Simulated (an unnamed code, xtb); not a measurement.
Relative energy of two isomers of C2H6O2SeSi

We compare I, `[SeH][SiH]1OCCO1`, a singlet, with II, `C[Se][SiH2]OC=O`, a singlet. Both are isolated molecules in the gas phase, relaxed with r2SCAN-D4/def2-SVP; the shapes shown needn't be the lowest conformers.

I (Å):

```xyz
12

C     0.4663    1.1352   -0.1512
C     0.0623   -0.3447   -0.2230
O    -0.0968    1.7670   -1.3003
O    -1.2590   -0.3902   -0.7662
Se   -3.4716    1.8686   -0.9227
Si   -1.5285    0.9829   -1.6883
H    -3.6394    2.6893   -2.1331
H    -1.5911    0.8273   -3.1615
H     0.0692    1.6052    0.7697
H     1.5599    1.2682   -0.1643
H     0.0613   -0.8218    0.7703
H     0.7517   -0.9077   -0.8807
```

II (Å):

```yaml
atoms:
  - { symbol: C, position_ang: [1.3766, 1.7154, -0.4673] }
  - { symbol: C, position_ang: [1.4959, -2.0444, 0.9853] }
  - { symbol: O, position_ang: [2.0524, -2.3476, -0.1868] }
  - { symbol: O, position_ang: [1.4029, -0.9295, 1.4361] }
  - { symbol: Se, position_ang: [1.3346, 0.4386, -1.9686] }
  - { symbol: Si, position_ang: [2.7642, -1.1051, -1.1633] }
  - { symbol: H, position_ang: [1.2033, 1.1803, 0.4735] }
  - { symbol: H, position_ang: [2.3406, 2.2395, -0.4531] }
  - { symbol: H, position_ang: [0.5668, 2.4309, -0.6605] }
  - { symbol: H, position_ang: [3.2640, -1.8893, -2.3176] }
  - { symbol: H, position_ang: [3.8547, -0.4862, -0.3625] }
  - { symbol: H, position_ang: [1.1260, -2.9581, 1.4989] }
```

Quicker runs give these differences E(II) − E(I): GFN2-xTB +30.2 kcal/mol; HF/STO-3G +26.4 kcal/mol (at GFN2-xTB geometries); r2SCAN-D4/def2-SVP//GFN2-xTB +8.8 kcal/mol.

Estimate E(II) − E(I) at the level CCSD(T)/def2-SVP + ΔMP2/def2-TZVPP.

Calculated at CCSD(T)/def2-SVP + ΔMP2/def2-TZVPP: E(II) − E(I) = +17.4 kcal/mol, so structure I lies lower.

Level by level:

```tsv
level	geometry	E(II) − E(I) (kcal/mol)	departure from the last row (kcal/mol)	job, with rough time for the two
GFN2-xTB	GFN2-xTB	+30.2	+12.8	optimisation
HF/STO-3G	GFN2-xTB	+26.4	+9.0	single point, 0.44 s
r2SCAN-D4/def2-SVP//GFN2-xTB	GFN2-xTB	+8.8	−8.6	single point, 3.9 s
r2SCAN-D4/def2-SVP	r2SCAN-D4/def2-SVP	+11.5	−5.9	optimisation, 55 s
HF/def2-SVP	r2SCAN-D4/def2-SVP	+12.5	−4.9	part of the CCSD(T) run
MP2/def2-SVP	r2SCAN-D4/def2-SVP	+10.8	−6.6	part of the CCSD(T) run
CCSD(T)/def2-SVP	r2SCAN-D4/def2-SVP	+10.7	−6.7	single point
CCSD(T)/def2-SVP + ΔMP2/def2-TZVPP	r2SCAN-D4/def2-SVP	+17.4		single point, 65 s
```

As drawn, II has 1 C–Se, 1 C=O, 1 Si–H in place of 1 O–Si, 1 C–O, 1 C–C, 1 Se–H. Structure I has a 5-membered ring, II no ring.

The levels shown agree on the order. The largest departure from CCSD(T)/def2-SVP + ΔMP2/def2-TZVPP is that of GFN2-xTB, 12.8 kcal/mol. The last row adds to CCSD(T) the change of the MP2 difference between the two basis sets, here +6.7 kcal/mol, a large step that makes the value less sure.

With thermal terms from frequencies at re-optimised GFN2-xTB minima (ideal gas, soft modes damped towards free rotors, one conformer each, 298.15 K, 1 atm): the zero-point term adds −2.2 kcal/mol; ΔH is +16.1 and ΔG +14.3 kcal/mol.

The correlated steps freeze 18 core orbitals; the filled d shell of Se is correlated, in a basis made for valence electrons. Programs: unnamed code, xtb 6.7.1; the last row on 4 threads of Arm Neoverse V2 on a shared host.

Wall-clock times with 12 atoms in the input: unnamed code (10 runs), 0.22 to 32 s each. They ran on 4 threads of Arm Neoverse V2. The machines were shared, and the unnamed code was a development build.
